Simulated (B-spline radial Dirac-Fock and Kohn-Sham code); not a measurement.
# Dipole and non-dipole photoemission parameters of Bk 5d5/2

System: atomic berkelium, [Rn] 5f9 7s2; threshold 117.0 eV (tabulated edge). Calculated with a B-spline atomic structure program, using Dirac-Hartree-Slater photoionisation with a Latter tail; cross sections with all multipoles, angular parameters from the dipole term and its interference with E2.

Input file task.json (cfg lists n, l and occupation; rrms is the nuclear radius in fm):

```json
{"items": [{
  "Z": 97,
  "q": 0,
  "cfg": [[1, 0, 2], [2, 0, 2], [2, 1, 6], [3, 0, 2], [3, 1, 6], [3, 2, 10], [4, 0, 2], [4, 1, 6], [4, 2, 10], [4, 3, 14], [5, 0, 2], [5, 1, 6], [5, 2, 10], [5, 3, 9], [6, 0, 2], [6, 1, 6], [7, 0, 2]],
  "A": 247,
  "rrms": 5.8153,
  "do": "xps",
  "hv": [60, 106.0, 141.0, 289.0, 400, 420.0, 455.0, 582.0, 600, 625.0, 756.0, 800, 888.0, 894.0, 1070.0, 1220.0, 1230.0, 1960.0, 2984.4, 3020.0, 3690.0, 3980.0, 4000, 4460.0, 5200.0, 6000, 11200.0, 12000, 12100.0, 13400.0],
  "edges": {"K": 131556.0, "L1": 25256.0, "L2": 24371.0, "L3": 19435.0, "M1": 6545.0, "M2": 6138.0, "M3": 4976.0, "M4": 4353.0, "M5": 4127.0, "N1": 1748.0, "N2": 1558.0, "N3": 1249.0, "N4": 955.0, "N5": 898.0, "N6": 511.0, "N7": 495.0, "O1": 399.0, "O2": 326.0, "O3": 237.0, "O4": 130.0, "O5": 117.0}
}]}
```

Launch: `python xray2_run.py task.json out`

For linearly polarised light dσ/dΩ = σ/(4π) [1 + β P₂(cos θ) + (δ + γ cos²θ) sin θ cos φ], with θ from the polarisation vector and φ the angle between the beam and the projection of the electron momentum on the plane normal to the polarisation.

| hν (eV) | σ (kb) | β | γ | δ |
| --- | --- | --- | --- | --- |
| 141 | 2030 | 0.794 | 0.002 | -0.008 |
| 289 | 155 | -0.406 | 0.487 | -0.102 |
| 400 | 155 | -0.425 | -0.095 | 0.053 |
| 420 | 156 | -0.324 | -0.087 | 0.064 |
| 455 | 157 | -0.153 | -0.046 | 0.075 |
| 582 | 151 | 0.324 | 0.142 | 0.070 |
| 600 | 149 | 0.375 | 0.162 | 0.068 |
| 625 | 146 | 0.441 | 0.187 | 0.064 |
| 756 | 129 | 0.705 | 0.257 | 0.043 |
| 800 | 123 | 0.771 | 0.263 | 0.037 |
| 888 | 112 | 0.881 | 0.259 | 0.027 |
| 894 | 111 | 0.888 | 0.258 | 0.027 |
| 1070 | 91.0 | 1.042 | 0.213 | 0.013 |
| 1220 | 76.9 | 1.133 | 0.161 | 0.007 |
| 1230 | 76.0 | 1.139 | 0.158 | 0.006 |
| 1960 | 36.5 | 1.344 | -0.020 | 0.002 |
| 2984.4 | 16.3 | 1.416 | -0.019 | 0.015 |
| 3020 | 15.9 | 1.417 | -0.016 | 0.015 |
| 3690 | 10.3 | 1.422 | 0.067 | 0.025 |
| 3980 | 8.69 | 1.420 | 0.112 | 0.029 |
| 4000 | 8.59 | 1.420 | 0.115 | 0.029 |
| 4460 | ? | ? | ? | ? |
| 5200 | 4.62 | 1.397 | 0.323 | 0.047 |
| 6000 | 3.23 | 1.376 | 0.468 | 0.058 |
| 11200 | 0.577 | 1.224 | 1.290 | 0.137 |
| 12000 | 0.470 | 1.202 | 1.392 | 0.150 |
| 12100 | 0.459 | 1.200 | 1.405 | 0.151 |
| 13400 | 0.337 | 1.165 | 1.559 | 0.171 |

Question: Give the values at 4460 eV.

Answer: σ = 6.68 kb, β = 1.413, γ = 0.192, δ = 0.036.
